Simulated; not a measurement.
Reactions of C₂H₅FGeSi, SMILES `FC#[C][GeH2][SiH3]`.

Calculated with an electronic-structure code (gas phase, PBE0-D4/def2-TZVP geometries, no zero-point term in ΔE). CCSD(T)/CBS adds triple-zeta CCSD(T) − MP2 to the extrapolated MP2 energy (def2 sets, frozen cores). This one scheme is used for every species. def2 core potentials past Kr. For Ge, Sn, Te outer-core shells are correlated without core-valence functions, which leaves a few kJ/mol of doubt a bond. Scalar relativity is left out up to krypton. Each species was taken in one conformer, which may not be the lowest.

Q: Order these by ΔE at CCSD(T)/CBS, lowest first. (An estimate is asked.)
A. `FC#[C][GeH2][SiH3]` + H–F → `[F][GeH2][SiH3]` + `C#CF`
B. `FC#[C][GeH2][SiH3]` + `C=C(F)S` → `C=C(F)S[SiH3]` + `FC#[C][GeH3]`
C. `FC#[C][GeH2][SiH3]` + H₂Te → `FC#C[TeH]` + `[SiH3][GeH3]`
D. `FC#[C][GeH2][SiH3]` + `CNCO` → `C[NH][GeH2][SiH3]` + `OCC#CF`
E. `FC#[C][GeH2][SiH3]` + `[OH][SnH2][Cl]` → `[SiH3][O][SnH2][Cl]` + `FC#[C][GeH3]`
F. `FC#[C][GeH2][SiH3]` + `OB(S)S` → `[SiH3]OB(S)S` + `FC#[C][GeH3]`

A: E (-86.0 kJ/mol), F (-71.4 kJ/mol), B (-41.9 kJ/mol), A (-20.6 kJ/mol), D (+19.6 kJ/mol), C (+47.1 kJ/mol).

Largest T1 diagnostic: 0.013, for `C#CF`.

Wall times of runs on species here: PBE0-D4/def2-TZVP vibrational analysis (13 runs), 1.2 s to 9.3 min each. They ran on 2 to 4 threads of various AMD EPYC, Arm Neoverse and Intel Xeon processors (where recorded). Some shared hosts; development build.
